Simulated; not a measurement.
Cf3+, 95 electrons, occupied as [Rn] 5f9. All-electron calculation, non-relativistic Kohn-Sham, PBE, spin-unpolarised, spherical densities, point nucleus; relativity is left out, which matters for an element this heavy. Program: a radial shooting solver on a logarithmic mesh with Libxc functionals.

Radial electron density D(r) = 4 pi r^2 rho(r):

| r (bohr) | D(r) (e/bohr) |
|---|---|
| 0.001662 | 17.07 |
| 0.002235 | 27.58 |
| 0.002981 | 42.41 |
| 0.004008 | 62.76 |
| 0.005388 | 86.82 |
| 0.007245 | 110.0 |
| 0.009662 | 124.9 |
| 0.01299 | 126.7 |
| 0.01747 | 120.0 |
| 0.0233 | 122.9 |
| 0.03132 | 149.7 |
| 0.04211 | 180.8 |
| 0.05661 | 177.7 |
| 0.07551 | 159.6 |
| 0.1015 | 174.6 |
| 0.1365 | 173.5 |
| 0.1835 | 128.8 |
| 0.2448 | 133.7 |
| 0.3291 | 121.0 |
| 0.4424 | 58.58 |
| 0.5948 | 47.90 |
| 0.7933 | 40.83 |
| 1.067 | 20.96 |
| 1.434 | 12.01 |
| 1.913 | 5.894 |
| 2.572 | 1.419 |
| 3.457 | 0.1384 |
| 4.648 | 0.004135 |

D(r) has 5 maxima, at r = 0.0116, 0.0475, 0.118, 0.274, 0.639 bohr, and minima at 0.0195, 0.0780, 0.204, 0.536 bohr, inside which lie 1.90, 11.43, 31.15, 62.24 electrons.

The run behind this needed 0.18 s (wall time) on one thread (processor not recorded).
